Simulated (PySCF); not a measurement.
The aim was a calculation of CN, charge -1, singlet, at a GFN2-xTB geometry (a state made from the parent by changing its charge) with PySCF with CCSD/3-21G.

Here is a job for PySCF.
```python
from pyscf import gto, scf, cc

mol = gto.M(
    atom='''
C    -0.000000   -0.000000   -0.646241
N     0.000000    0.000000    0.553921
''',
    basis='3-21g',
    charge=-1,
    spin=0,
    verbose=4,
    unit='Bohr',
)

mf = scf.RHF(mol)
mf.kernel()

mycc = cc.CCSD(mf)
mycc.kernel()
print('E(CCSD) = %.10f' % mycc.e_tot)
mf.analyze()
```

What the program printed (banner, timings and long lists left out):

```
PySCF version 2.14.0

[INPUT] verbose = 4
[INPUT] num. atoms = 2
[INPUT] num. electrons = 14
[INPUT] charge = -1
[INPUT] spin (= nelec alpha-beta = 2S) = 0
[INPUT] symmetry False subgroup None
[INPUT] Mole.unit = Bohr
[INPUT] Symbol           X                Y                Z      unit          X                Y                Z       unit  Magmom
[...]
nuclear repulsion = 34.9952756377889
number of shells = 10
number of NR pGTOs = 30
number of NR cGTOs = 18
basis = 3-21g
ecp = {}

******** <class 'pyscf.scf.hf.RHF'> ********
method = RHF
initial guess = minao
damping factor = 0
level_shift factor = 0
DIIS = <class 'pyscf.scf.diis.CDIIS'>
diis_start_cycle = 1
diis_space = 8
diis_damp = 0
SCF conv_tol = 1e-09
SCF conv_tol_grad = None
SCF max_cycles = 50
direct_scf = True
direct_scf_tol = 1e-13
Set gradient conv threshold to 3.16228e-05
Initial guess from minao.
init E= -92.4077864738959
[...]
cycle= 1 E= -89.1473560401816  delta_E= 3.26  |g|= 0.781  |ddm|= 2.31
[...]
cycle= 2 E= -89.2683211697084  delta_E= -0.121  |g|= 0.285  |ddm|= 1.81
[...]
cycle= 3 E= -89.2832415372577  delta_E= -0.0149  |g|= 0.0331  |ddm|= 0.313
[...]
cycle= 4 E= -89.2835991372809  delta_E= -0.000358  |g|= 0.00769  |ddm|= 0.103
[...]
cycle= 5 E= -89.2836180691429  delta_E= -1.89e-05  |g|= 0.00138  |ddm|= 0.0386
[...]
cycle= 6 E= -89.283619008917  delta_E= -9.4e-07  |g|= 0.000249  |ddm|= 0.0106
[...]
cycle= 7 E= -89.2836190403912  delta_E= -3.15e-08  |g|= 2.06e-05  |ddm|= 0.00196
[...]
cycle= 8 E= -89.2836190405328  delta_E= -1.42e-10  |g|= 2.77e-06  |ddm|= 0.000119
[...]
Extra cycle  E= -89.2836190405363  delta_E= -3.41e-12  |g|= 9.12e-07  |ddm|= 1.92e-05
converged SCF energy = -89.2836190405363

******** <class 'pyscf.cc.ccsd.CCSD'> ********
CC2 = 0
CCSD nocc = 7, nmo = 18
max_cycle = 50
direct = 0
conv_tol = 1e-07
conv_tol_normt = 1e-05
diis_space = 6
diis_start_cycle = 0
diis_start_energy_diff = 1e+09
Init t2, MP2 energy = -89.4139966156367  E_corr(MP2) -0.130377575100407
Init E_corr(CCSD) = -0.130377575100697
cycle = 1  E_corr(CCSD) = -0.137395787959149  dE = -0.00701821286  norm(t1,t2) = 0.0223516
cycle = 2  E_corr(CCSD) = -0.139475287292113  dE = -0.00207949933  norm(t1,t2) = 0.00649537
cycle = 3  E_corr(CCSD) = -0.140306695061663  dE = -0.00083140777  norm(t1,t2) = 0.00237483
cycle = 4  E_corr(CCSD) = -0.140325050828441  dE = -1.83557668e-05  norm(t1,t2) = 0.00035368
cycle = 5  E_corr(CCSD) = -0.140318466378662  dE = 6.58444978e-06  norm(t1,t2) = 8.40379e-05
cycle = 6  E_corr(CCSD) = -0.140317863789135  dE = 6.02589527e-07  norm(t1,t2) = 2.35732e-05
cycle = 7  E_corr(CCSD) = -0.140317746297671  dE = 1.17491464e-07  norm(t1,t2) = 2.7289e-06
cycle = 8  E_corr(CCSD) = -0.140317726303667  dE = 1.99940036e-08  norm(t1,t2) = 4.74103e-07
CCSD converged
E(CCSD) = -89.42393676683992  E_corr = -0.1403177263036672
E(CCSD) = -89.4239367668
**** SCF Summaries ****
Total Energy =                         -89.283619040536252
Nuclear Repulsion Energy =              34.995275637788900
One-electron Energy =                 -193.029987651904150
Two-electron Energy =                   68.751092973579006
Two-electron Coulomb Energy =           81.732312386782752
DFT Exchange-Correlation Energy =      -12.981219413203746
HOMO-LUMO gap [eV] =                    22.037871227946429
**** MO energy ****
[...]
 ** Mulliken pop on meta-lowdin orthogonal AOs  **
 ** Mulliken pop  **
[...]
 ** Mulliken atomic charges  **
charge of    0C =     -0.64384
charge of    1N =     -0.35616

WARN: System has nonzero charge -1; the dipole moment is origin-dependent.
Location of origin: [0. 0. 0.]

Dipole moment(X, Y, Z, Debye): -0.00000,  0.00000,  1.17008
```

Q: Why isn't this the intended calculation, and what should change?

A: unit='Bohr' was typed over coordinates in ångström. The run ends without an error, but with the wrong result: -89.42394 Eh against -91.94669 Eh for the correct input (2.52 Eh). Signs: nuclear repulsion 35.00 Eh in place of 18.52 Eh. Mend: drop the unit.
```diff
     spin=0,
-    unit='Bohr',
 )
```
